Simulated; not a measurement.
Reaction (redistribution): `O[SiH]([AlH2])S` + `N[SiH2]C(O)(F)F` → `O[C](F)(F)[AlH2]` + `N[SiH2][SiH](O)S`

Program: an electronic-structure code. Geometries: PBE0-D4/def2-TZVP. ΔE: electronic, gas phase. CBS: MP2 limit from def2 TZ/QZ plus the TZ coupled-cluster correction, frozen cores. Functionals use def2-TZVPP. Each species was taken in one conformer, which may not be the lowest. Close contacts that the SMILES don't draw, and that count in the energies: S···Al 2.49 Å in `O[SiH]([AlH2])S`.

`O[SiH]([AlH2])S`:

```xyz
9

O    -2.028    0.412   -0.755
Si   -0.960   -0.438    0.168
Al    1.403   -0.733   -0.128
S     0.415    1.021    1.344
H    -1.745    0.614   -1.648
H    -1.760   -0.973    1.299
H     2.122   -1.831    0.757
H     2.047    0.040   -1.356
H     0.505    1.887    0.319
```

`N[SiH2]C(O)(F)F`:

Z-matrix (Å, degrees):
```
Si
C 1 1.932
N 1 1.706 2 114.2
H 1 1.481 2 104.9 3 -119.9
H 1 1.481 2 105.6 3 120.7
F 2 1.373 1 110.7 3 176.8
O 2 1.354 1 111.6 3 -60.6
F 2 1.375 1 110.9 3 61.8
H 3 1.007 1 120.2 2 71.4
H 3 1.007 1 120.2 2 -74.1
H 7 0.968 2 108.9 1 179.4
```

`O[C](F)(F)[AlH2]`:

```xyz
8

O     0.107   -1.462    0.356
C     0.556   -0.202    0.114
F     1.507   -0.242   -0.880
F     1.254    0.249    1.211
Al   -1.035    0.954   -0.349
H     0.856   -2.035    0.581
H    -1.789    1.681    0.833
H    -1.456    1.057   -1.868
```

`N[SiH2][SiH](O)S`:

Z-matrix (Å, degrees):
```
Si
Si 1 2.343
N 1 1.732 2 102.9
H 1 1.495 2 112.1 3 -125.6
H 1 1.488 2 111.2 3 114.1
S 2 2.148 1 103.0 3 67.1
O 2 1.649 1 109.5 3 -53.2
H 2 1.482 1 117.6 3 -172.1
H 3 1.009 1 118.3 2 -59.4
H 3 1.009 1 119.2 2 161.9
H 6 1.345 2 95.7 1 -176.3
H 7 0.961 2 115.1 1 41.9
```

Task: Is it downhill or uphill in electronic energy at CCSD(T)/CBS, and by how much? (An estimate is asked.)

Result: The calculation gave: Uphill: ΔE = +0.20 eV.

Task: What do these levels give: PBE0-D4, PBE, CCSD/def2-TZVPP, HF/CBS(def2), MP2/CBS(def2), CCSD/CBS(def2)? (An estimate is asked.)

Result: The calculation gave: PBE0-D4 0.26, PBE 0.28, CCSD/def2-TZVPP 0.18, HF/CBS(def2) 0.04, MP2/CBS(def2) 0.18, CCSD/CBS(def2) 0.16 eV.

Largest T1 diagnostic among the species: 0.013.

In def2-TZVPP, CCSD(T) changes the Hartree–Fock value by +0.17 eV (the triples alone add +0.04 eV) and MP2 changes it by +0.16 eV.

Wall-clock times of runs on species here (8 to 12 atoms): PBE0-D4/def2-TZVPP single point (4 runs), 3.3 to 4.1 s each on 2 to 4 threads; PBE0-D4/def2-TZVP relaxation (4 runs), 35 s to 1.8 min each on 2 to 4 threads; PBE0-D4/def2-TZVP vibrational analysis (2 runs), 2.3 to 2.4 min each on 2 threads; CCSD(T)/def2-TZVPP single point (4 runs), 77 s to 5.4 min each on 2 to 4 threads. They ran on Arm Neoverse V1 or Arm Neoverse V2. The hosts were shared with other jobs. The program was a development build.
